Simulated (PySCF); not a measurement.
**What settings do to a single point of [Ce(Cp)2]+**

The sound run of [Ce(Cp)2]+ (singlet in the valence; each metal's 4f electrons, 1 of them, lie in its core potential, out of spins and levels) uses PySCF 2.14.0, RKS PBE, Ce lcecp-1-SVP with ECP47, C def2-SVP, H def2-SVP; non-relativistic Hamiltonian with scalar-relativistic core potentials where named; density fitting; no spin-orbit coupling, grid (50, 194), threshold 1e-8 Eh and 55 cycles, at the relaxed geometry:

```xyz
21

Ce    0.0991   -0.8733    0.0005
C    -0.0008    1.2540    1.6812
C    -1.1657    0.4852    1.9876
C    -0.7414   -0.7226    2.6273
C     0.6813   -0.7077    2.7005
C     1.1413    0.5121    2.1096
H     0.0111    2.2605    1.2436
H    -2.2066    0.8039    1.8326
H    -1.4009   -1.5026    3.0358
H     1.3119   -1.4724    3.1771
H     2.1857    0.8528    2.0594
C    -0.0315   -0.9241   -2.7696
C    -1.1760   -0.1874   -2.3337
C    -0.7229    1.0299   -1.7418
C     0.7067    1.0470   -1.8104
C     1.1297   -0.1578   -2.4515
H    -0.0465   -1.8806   -3.3116
H    -2.2261   -0.4814   -2.4781
H    -1.3609    1.8399   -1.3627
H     1.3576    1.8746   -1.4959
H     2.1674   -0.4254   -2.6999
```

There Ce1 has a Mulliken charge of 0.91 e and the dipole about the centre of mass is 3.13 D. Each run below changes one thing and starts from free metal ions and neutral atoms unless it says otherwise; with 55 cycles, smearing, a level shift and second-order steps follow where DIIS fails, and their cycles count. Energy shifts count from the sound run. On f atoms grids over 110 angular points are at least (60, 302).

| change | outcome | cycles | energy shift (eV) | largest force component (eV/Å) | charge on Ce1 (e) | dipole about the centre of mass (D) |
| --- | --- | --- | --- | --- | --- | --- |
| grid (99, 590) | converged | 11 | -0.0014 | 0.01 | 0.91 | 3.13 |
| all coordinates × 1.12 | converged | 11 | 8.09 | 3.04 | 1.04 | 3.53 |
| C5 put 1.1 Å from Ce1, limit 73 cycles | converged | 18 | 61.99 | 206.84 | 0.58 | 1.91 |

(1) How does the run with this change end: start from a density of up to 30 smeared cycles (not counted)?

Unsound on purpose, so not properties of the compound: C5 put 1.1 Å from Ce1, limit 73 cycles.

Forces carry noise of the integration grid, about 0.01 to 0.03 eV/Å.

No frequency check is given that shows the relaxed geometry to be a minimum, and it was reached by following one of several unstable modes of a saddle point. An lcecp potential fixes the number of 4f electrons, so in runs with it no electron can move into or out of that shell.

## Answers

(1) outcome converged, cycles 9, energy shift (eV) 0.0000, largest force component (eV/Å) 0.01, charge on Ce1 (e) 0.91, dipole about the centre of mass (D) 3.13.

Time and hardware: 6 timed runs behind this (inputs of 21 atoms) took 28 s to 7.5 min of wall time each (median 36 s), on 4 threads of Intel Xeon. The hosts were shared, so the times are rough.
